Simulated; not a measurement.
Reactions of C₆H₁₄O₃, SMILES `COCCOCCOC`.

Calculated with an electronic-structure code (gas phase, PBE0-D4/def2-TZVP geometries, no zero-point term in ΔE). CBS: MP2 limit from def2 TZ/QZ plus the TZ coupled-cluster correction, frozen cores. This one scheme is used for every species. DFT in def2-TZVPP. B3LYP here is the variant with VWN-RPA as its local correlation; programs differ in this. Each species was taken in one conformer, which may not be the lowest.

| reaction | CCSD(T)/CBS(def2) (kJ/mol) |
| --- | --- |
| `COCCOCCOC` + `COC=O` → `COCCOC=O` + `COCCOC` | -7 |
| `COCCOCCOC` + `C=O` → `COCC=O` + `COCCOC` | ? |
| `COCCOCCOC` + `BN` → `BNCOC` + `COCCOC` | 14 |
| `COCCOCCOC` + `O=CO` → `COCOC=O` + `COCCOC` | 21 |

Question: Fill in the missing values. (Estimate.)

Answer: the program gave: `COCCOCCOC` + `C=O` → `COCC=O` + `COCCOC`: -22.0 kJ/mol.

Largest T1 diagnostic: 0.016, for `O=CO`.

Wall-clock times of runs on species here: PBE0-D4/def2-TZVP vibrational analysis (7 runs), 4 s to 3.2 min each. They ran on 2 to 4 threads of AMD EPYC or AMD EPYC 7R13 (where recorded), plus one NVIDIA H100 GPU for one of the runs. Some shared hosts and GPUs; development build.
